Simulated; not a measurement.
Values are calculated unless marked as measured or tabulated.
Excited configurations of No3+: one electron is placed in a higher orbital outside [Rn] 5f12. The ground configuration is [Rn] 5f13. Level of theory: non-relativistic Kohn-Sham, LDA (Slater exchange, Perdew-Wang correlation), spin-unpolarised, spherical densities, point nucleus; relativity is left out, which matters for an element this heavy (a radial shooting solver on a logarithmic mesh with Libxc functionals). Excitation = E - E(ground); binding = E(ion) - E, where the ion is the core of charge +4; n* = 4/sqrt(2 binding) in atomic units, and the quantum defect is n - n*.

outer orbital,excitation (eV),binding (eV),n*,eigenvalue (eV),<r> (bohr)
6d,22.994,32.193,2.600,-26.981,2.121
7s,28.279,26.909,2.844,-23.715,3.186
7p,32.971,22.216,3.130,-19.499,3.614
7d,39.728,15.460,3.753,-13.518,4.755
7f,45.794,9.394,4.814,-8.155,7.353

The Delta-SCF ionisation energy is 55.188 eV (NIST Atomic Spectra Database: 41.5 eV, semi-empirical). Self-interaction in the functional shifts the binding energies and quantum defects, so they are the method's values and not measured ones. Relativity is left out here, which matters for elements this heavy. Spin polarisation and multiplet splitting are left out, so open shells lie too high by an amount that depends on their filling.

Beside tabulated values, note that spin-unpolarised runs miss the spin-polarisation part of the exchange energy of open shells.

Time and hardware: 7 timed runs behind this took 0.09 to 0.11 s of wall time each (median 0.1 s), on one thread (processor not recorded).
